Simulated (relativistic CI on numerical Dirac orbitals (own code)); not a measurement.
**Sensitivity of the levels of Rg XXXIII to α and to the nuclear radius**

Calculated at this level of theory: Dirac-Coulomb-Breit CI, separate exchange-only KLI orbitals for each configuration, derivatives by finite differences, unscaled Slater integrals, QED left out (own radial code, finite nucleus).

CI space (outside the closed core [Xe] 4f14): 5d10 5f, 5d10 6s, 5d10 6p, 5d9 5f2, 5d9 6s2, 5d9 5f 6s, 5d10 6d, 5d9 6s 6p. Levels of other configurations are missing.

With x = (α/α₀)² − 1 an excitation energy changes as ω = ω₀ + qx; K = 2q/ω₀ is the relative enhancement. Terms are leading LS components, so labels can repeat. The field-shift factor is F = δν/δ⟨r²⟩ for the transition from the lowest level.

Lowest level 5d10 5f 2F°_5/2.

| Level | ω₀ (cm⁻¹) | q (cm⁻¹) | F (GHz/fm²) |
| --- | --- | --- | --- |
| 5d10 5f 2F°_7/2 | 67887 | 57420 | 38.2 |
| 5d10 6s 2S_1/2 | 181650 | -1.586e+06 | 10800 |
| 5d10 6p 2P°_1/2 | 587077 | -1.472e+06 | 2530 |
| 5d10 6p 2P°_3/2 | 1275406 | -286300 | 356 |
| 5d9 5f2 4F_5/2 | 1545761 | -7460 | 263 |
| 5d9 5f2 4F_3/2 | 1546121 | -2821 | 265 |
| 5d9 5f2 4G_7/2 | 1562465 | -5853 | 265 |
| 5d9 5f2 2K_13/2 | 1577813 | -10420 | 264 |
| 5d9 5f2 4G_5/2 | 1583234 | -5549 | 270 |
| 5d9 5f2 4H_9/2 | 1583322 | -8339 | 266 |
| 5d9 5f2 4I_11/2 | 1593509 | -9424 | 266 |
| 5d9 5f2 4D_3/2 | 1598750 | -1976 | 270 |
| 5d9 5f2 4G_7/2 | 1603927 | -5263 | 270 |
| 5d9 5f2 4F_7/2 | 1607609 | 47350 | 298 |
| 5d9 5f2 4P_1/2 | 1611055 | -1840 | 272 |
| 5d9 5f2 2H_9/2 | 1618737 | 1738 | 275 |
| 5d9 5f2 4F_9/2 | 1623581 | 42420 | 297 |
| 5d9 5f2 4F_5/2 | 1628305 | 50370 | 302 |
| 5d9 5f2 4K_15/2 | 1630753 | 46840 | 301 |
| 5d9 5f2 2G_7/2 | 1634444 | 50010 | 302 |
| 5d9 5f2 4H_11/2 | 1637481 | 47970 | 302 |
| 5d9 5f2 4H_13/2 | 1644692 | 47520 | 303 |
| 5d9 5f2 4D_5/2 | 1647501 | 38940 | 301 |

At this charge transitions that keep the count of f electrons are usually good to a few per cent. Terms inside the open d or f shell come out 10 to 20 % too wide with unscaled integrals. Levels that differ in their count of f electrons can be misplaced by several ten thousand cm⁻¹, since the correlation energy of f electrons is missing or only estimated; rates across such gaps can be off by orders of magnitude.

Which transition from the lowest level has the largest |K|?

5d10 6s 2S_1/2 at 181650 cm⁻¹, K = -17.5.
